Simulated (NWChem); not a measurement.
System: GaH2SClF2; SMILES of its parts S.[F][Ga]([F])[Cl]

The following NWChem deck was run.

```
start job
memory heap 200 mb stack 900 mb global 1100 mb
geometry units angstroms noautosym nocenter noautoz
  Ga     0.468281     0.177263    -0.023468
  F      1.350520    -0.077092     1.472148
  F      1.306425    -0.163276    -1.527298
  Cl    -1.052607     1.725319    -0.045668
  S     -0.953292    -1.948281     0.057892
  H     -1.775653    -1.520965     1.040204
  H     -1.799783    -1.579841    -0.927764
end
basis spherical
  Ga library 6-311g**
  F library 6-311g**
  Cl library 6-311g**
  S library 6-311g**
  H library 6-311g**
end
dft
  xc b3lyp
  iterations 150
end
property
  shielding 5 1 2 4 5 6
end
task dft property
```

Parts of the log:

```
             Northwest Computational Chemistry Package (NWChem) 7.3.0
             --------------------------------------------------------

                             Geometry "geometry" -> ""
                             -------------------------

 Output coordinates in angstroms (scale by  1.889725989 to convert to a.u.)

  No.       Tag          Charge          X              Y              Z
 ---- ---------------- ---------- -------------- -------------- --------------
    1 Ga                  31.0000     0.46828100     0.17726300    -0.02346800
    2 F                    9.0000     1.35052000    -0.07709200     1.47214800
    3 F                    9.0000     1.30642500    -0.16327600    -1.52729800
    4 Cl                  17.0000    -1.05260700     1.72531900    -0.04566800
    5 S                   16.0000    -0.95329200    -1.94828100     0.05789200
    6 H                    1.0000    -1.77565300    -1.52096500     1.04020400
    7 H                    1.0000    -1.79978300    -1.57984100    -0.92776400

 Effective nuclear repulsion energy (a.u.)     581.1003532802

                              NWChem Property Module
                              ----------------------

  itol2e modified to match energy
  convergence criterion.

                                 NWChem DFT Module
                                 -----------------

 Summary of "ao basis" -> "ao basis" (spherical)
 ------------------------------------------------------------------------------
       Tag                 Description            Shells   Functions and Types
 ---------------- ------------------------------  ------  ---------------------
 Ga                         6-311g**                18       44   8s7p3d
 F                          6-311g**                 8       18   4s3p1d
 Cl                         6-311g**                12       26   6s5p1d
 S                          6-311g**                12       26   6s5p1d
 H                          6-311g**                 4        6   3s1p

  itol2e modified to match energy
  convergence criterion.

[...]

          -----------------------------------------
          Chemical Shielding Tensors (GIAO, in ppm)
          -----------------------------------------

                                NWChem CPHF Module
                                ------------------

  scftype          =     RHF
  nclosed          =       42
  nopen            =        0
  variables        =     4284
  # of vectors     =        3
  tolerance        = 0.10D-03
  level shift      = 0.00D+00
  max iterations   =       50
  max subspace     =       30

 SCF residual:    6.1585411448151700E-005

Iterative solution of linear equations
  No. of variables     4284
  No. of equations        3
  Maximum subspace       30
        Iterations       50
       Convergence  1.0D-04

   iter   nsub   residual    time
   ----  ------  --------  ---------
     1      3    3.79D-01     119.6
     2      6    1.49D-02     134.8
     3      9    1.16D-03     150.1
     4     12    5.18D-05     168.1

      Atom:    1  Ga
        Diamagnetic
   2640.5006     -0.5445     -0.0102
     -0.5445   2641.9824     -0.0853
     -0.0102     -0.0853   2638.7060

        Paramagnetic
  -1055.6122   -170.8036      6.0804
   -170.8036  -1157.5261      7.5701
      6.0804      7.5701   -980.7234

        Total Shielding Tensor
   1584.8884   -171.3481      6.0702
   -171.3481   1484.4563      7.4848
      6.0702      7.4848   1657.9827

           isotropic =    1575.7758
          anisotropy =     206.1809

          Principal Components and Axis System
                 1           2           3
             1713.2297   1658.2870   1355.8106

      1         0.8005      0.0137      0.5992
      2        -0.5993      0.0295      0.8000
      3         0.0068      0.9995     -0.0319

      Atom:    2  F
        Diamagnetic
    472.0300     -1.5815     13.6628
     -1.5815    464.5156     -3.1797
     13.6628     -3.1797    483.9949

        Paramagnetic
   -152.4740     -1.1025     62.2015
     -1.1025   -190.8037    -21.8787
     62.2015    -21.8787   -141.9591

        Total Shielding Tensor
    319.5560     -2.6840     75.8643
     -2.6840    273.7119    -25.0584
     75.8643    -25.0584    342.0358

           isotropic =     311.7679
          anisotropy =     148.3315

          Principal Components and Axis System
                 1           2           3
              410.6555    278.7243    245.9239

      1         0.6352      0.4674      0.6149
      2        -0.1510      0.8559     -0.4946
      3         0.7574     -0.2213     -0.6143

      Atom:    3  Cl
        Diamagnetic
   1148.4216     -6.1119      0.0901
     -6.1119   1151.0225     -0.1518
      0.0901     -0.1518   1142.6131

        Paramagnetic
   -226.8637    -96.4507      0.7706
    -96.4507   -145.5661     -4.7056
      0.7706     -4.7056   -358.4438

        Total Shielding Tensor
    921.5579   -102.5626      0.8607
   -102.5626   1005.4564     -4.8574
      0.8607     -4.8574    784.1693

           isotropic =     903.7279
          anisotropy =     255.9889

          Principal Components and Axis System
                 1           2           3
             1074.3872    852.7551    784.0413

      1        -0.5572      0.8302      0.0154
      2         0.8302      0.5567      0.0291
      3        -0.0155     -0.0290      0.9995

      Atom:    4  S
        Diamagnetic
   1054.6649      3.3238     -0.1150
      3.3238   1057.3822     -0.1557
     -0.1150     -0.1557   1053.5141

        Paramagnetic
   -511.4279     27.7149      1.2248
     27.7149   -450.2736      3.2489
      1.2248      3.2489   -332.0935

[...]
```

Level: B3LYP/6-311G** (spherical d), GIAO. The geometry was optimised at B3LYP/6-31G* (spherical d). The output numbers the shielded atoms by their place in the input's list. The printed shielding anisotropy is the first printed principal value minus the mean of the other two.
